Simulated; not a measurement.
Results of a calculation; reference values are marked as such.
Exchange energies: the exact (Fock) value of the Kohn-Sham orbitals and density-functional approximations, as 100 (|E| - |E exact|)/|E exact|, negative where the magnitude is too small. Species: Rf3+ [Rn] 5f14 7s1; Bi [Hg] 6p3; Xe [Xe]; Mg+ [Ne] 3s1; Au [Xe] 4f14 5d10 6s1. Code: a radial shooting solver on a logarithmic mesh with Libxc functionals. Model: non-relativistic Kohn-Sham, exchange-only LDA, spin-polarised, spherical densities, point nucleus. Every spin shell is full or empty, so the densities are truly spherical. Functionals are evaluated on that one density, not self-consistently.

| functional | Rf3+ | Bi | Xe | Mg+ | Au |
|---|---|---|---|---|---|
| exact (hartree) | -527.100 | -365.945 | -178.876 | -15.7544 | -337.881 |
| LDA | -3.35 | -3.75 | -4.71 | -8.54 | -3.77 |
| PBEsol | -1.59 | -1.78 | -2.22 | -3.60 | -1.76 |
| RPBE | -0.21 | -0.24 | -0.26 | +0.27 | -0.18 |
| OPTX | +2.23 | +1.92 | +1.29 | +0.08 | +1.93 |
| SOGGA | -1.59 | -1.79 | -2.23 | -3.66 | -1.76 |
| r2SCAN | -0.22 | -0.20 | -0.13 | +0.18 | -0.14 |
| MS2 | -0.66 | -0.68 | -0.62 | +0.34 | -0.63 |
| TASK | -1.62 | -1.80 | -2.20 | -2.72 | -1.81 |

Cost: 5 timed runs behind this took 0.16 to 0.5 s of wall time each (median 0.43 s), on one thread (processor not recorded).
